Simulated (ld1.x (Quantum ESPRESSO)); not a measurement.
**Plane-wave convergence, RRKJ potential for Cm (Z = 96)**

- Element: curium (Cm)
- Generator: ld1.x (Quantum ESPRESSO) 7.5
- Type: norm-conserving RRKJ (Kleinman–Bylander form)
- Functional: PW91
- Relativity: scalar-relativistic
- Frozen core: [Xe] 4f14 5d10
- Valence charge: 18
- Reference configuration: 5f7 6s2 6p6 6d2 7s1 7p0
- Partial waves: 6s (bound): rc 2.35 bohr; 6p (bound): rc 2.60 bohr; 5f (bound): rc 1.35 bohr; 6d (bound): rc 2.50 bohr
- Local potential: the d channel
- Core correction: Bessel-smoothed model core inside 1.25 bohr

Occupied shells without a wave of their own: 7s. They enter only through the test configuration that unscreens the potential, and ld1.x also counts them in the model core charge.

The pseudo-atom Hamiltonian at the reference potential is diagonalised in spherical Bessel functions j_l(qr) that vanish at 20 bohr, with q² up to the cutoff. All-electron valence levels (Ry): 6s -4.0665, 7s -0.3172, 6p -1.8585, 7p -0.0799, 5f -0.4482, 6d -0.1238.

Question: How do the lowest levels (Ry) of each channel move with the cutoff, and are there ghosts?

Answer:

| cutoff (Ry) | s #1 | s #2 | s #3 | p #1 | p #2 | f #1 | f #2 | d #1 | d #2 | Σ f·Δε (mRy) |
| --- | --- | --- | --- | --- | --- | --- | --- | --- | --- | --- |
| 8 | -4.0392 | -0.3839 | -0.0244 | -1.8281 | -0.0787 | 0.0887 | 0.2025 | -0.1141 | 0.0436 | 4019.9 |
| 15 | -4.0610 | -0.3878 | -0.0252 | -1.8582 | -0.0825 | 0.0887 | 0.2023 | -0.1235 | 0.0425 | 3773.1 |
| 25 | -4.0663 | -0.3885 | -0.0252 | -1.8585 | -0.0826 | 0.0887 | 0.2022 | -0.1237 | 0.0425 | 3759.5 |
| 40 | -4.0665 | -0.3885 | -0.0252 | -1.8585 | -0.0826 | 0.0887 | 0.2016 | -0.1238 | 0.0425 | 3758.5 |
| 55 | -4.0665 | -0.3885 | -0.0252 | -1.8585 | -0.0826 | 0.0828 | 0.1038 | -0.1238 | 0.0425 | 3717.1 |
| 80 | -4.0665 | -0.3885 | -0.0252 | -1.8585 | -0.0826 | -0.4012 | 0.0890 | -0.1238 | 0.0425 | 329.3 |
| 110 | -4.0665 | -0.3885 | -0.0252 | -1.8585 | -0.0826 | -0.4480 | 0.0890 | -0.1238 | 0.0425 | 2.0 |
| 160 | -4.0665 | -0.3885 | -0.0252 | -1.8585 | -0.0826 | -0.4482 | 0.0890 | -0.1238 | 0.0425 | 0.1 |
| 400 | -4.0665 | -0.3885 | -0.0252 | -1.8585 | -0.0826 | -0.4483 | 0.0890 | -0.1238 | 0.0425 | 0.0 |

Result: no extra level below or beside the all-electron valence levels (s, p, f, d tested); 10 mRy is reached at 110 Ry and 1 mRy at 120 Ry.

The potential misses its own reference levels by up to 1.0 eV. ld1.x takes every shell without a wave as core, so the model core holds the 7s electrons as well and exchange and correlation see them twice. This cancels in the reference configuration, but the file is broken for other ones, and its errors say nothing about a proper core correction. Its largest configuration-test error is -2586 meV.

Run time: the calculation behind this took 4.7 s of wall time on one thread (processor not recorded).
